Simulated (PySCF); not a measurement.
This PySCF input asks for the NMR shieldings of `InChI=1S/C5H8F2GeO/c6-5(7)9-4-2-1-3-8-4/h1-2,4-5H,3,8H2/t4-/m1/s1`; the geometry comes from PBE0-D3(BJ)/def2-SVP.

```python
import basis_set_exchange as bse
import numpy as np
from pyscf import gto, dft
from pyscf.prop import nmr

atoms = """
F     2.449306   -0.757329   -1.250432
C     2.817366   -0.821118    0.058378
F     3.717545   -1.793347    0.176517
O     1.766065   -1.130785    0.838906
C     0.757943   -0.125952    0.908903
C    -0.122641   -0.388507    2.091134
C    -1.456111   -0.352633    1.956546
C    -2.090638   -0.069138    0.624468
Ge   -0.547803   -0.107489   -0.603251
H     3.281439    0.153779    0.311760
H     1.251799    0.861989    1.014335
H     0.353984   -0.598425    3.054549
H    -2.097342   -0.526463    2.828425
H    -2.572980    0.923172    0.612298
H    -2.877030   -0.801263    0.382113
H    -0.472043   -1.393280   -1.435729
H    -0.429088    1.137304   -1.499389
"""
names = dict.fromkeys(["F", "C", "O", "Ge", "H"], "pcSseg-1")
basis = {el: gto.basis.parse(bse.get_basis(n, elements=[el], fmt="nwchem")) for el, n in names.items()}
mol = gto.M(atom=atoms, basis=basis, charge=0, verbose=0)
mf = dft.RKS(mol, xc="HYB_GGA_XC_B97_2")
mf.grids.level = 2
mf.grids.alignment = dft.numint.BLKSIZE   # the property module wants whole blocks of grid points
mf.conv_tol = 1e-9
mf.kernel()

calc = nmr.RKS(mf)   # GIAO
C = mf.mo_coeff
Co = C[:, mf.mo_occ > 0]
resp = mf.gen_response(singlet=True, hermi=2)
def vind(x):   # induced exchange potential for any number of trial vectors
    d = np.einsum("pi,xij,qj->xpq", C, 2 * x.reshape(-1, C.shape[1], Co.shape[1]), Co, optimize=True)
    return np.einsum("xpq,pi,qj->xij", resp(d - d.transpose(0, 2, 1)), C, Co, optimize=True).ravel()
mo1, _ = nmr.rhf.solve_mo1(calc, with_cphf=vind)
sigma = calc.kernel(mo1)
for i, s in enumerate(sigma):   # ppm
    print("%2d %-2s %9.2f" % (i, mol.atom_pure_symbol(i), np.trace(s) / 3))
```

Question: Give the expected output.

Answer: 
```
 0 F     274.12
 1 C      62.80
 2 F     277.03
 3 O     213.22
 4 C     110.39
 5 C      45.67
 6 C      43.50
 7 C     166.48
 8 Ge   1425.20
 9 H      25.51
10 H      26.98
11 H      25.15
12 H      25.16
13 H      29.65
14 H      29.55
15 H      27.00
16 H      26.88
```

These numbers come from an equivalent density-fitted implementation of the same equations, which agrees with the script to about 0.01 ppm for H and up to a few tenths of a ppm for heavy atoms, so last digits may differ.

Question: Turn these shieldings into chemical shifts. References, each an isolated molecule treated in the same way: CFCl3 for 19F (σref 178.12); 13C (σref 183.69) and 1H (σref 31.38) vs TMS; 17O (σref 331.62) vs H2O; 73Ge (σref 1321.30) vs GeMe4.

Answer: Averaging equivalent atoms: F 0: -96.0; F 2: -98.9; C 6: 140.2; C 5: 138.0; C 1: 120.9; C 4: 73.3; C 7: 17.2; O 3: 118.4; Ge 8: -104; H 11: 6.22; H 12: 6.21; H 9: 5.86; H 16: 4.49; H 10: 4.39; H 15: 4.38; H 14: 1.82; H 13: 1.73 ppm. Unscaled 19F shifts against computed CFCl3 carry errors that often reach 10 to 50 ppm. Experimental scales use liquid or dissolved standards, which lie at an offset from isolated H2O (liquid H2O: subtract about 36 ppm).

Relativistic effects, spin–orbit coupling among them, are left out; they matter for Ge and for the light atoms bonded to it.

Size and cost of the density-fitted run: 217 basis functions, 78 s wall time on 1 thread of an Arm Neoverse N1, shared host; peak memory 1.2 GiB.
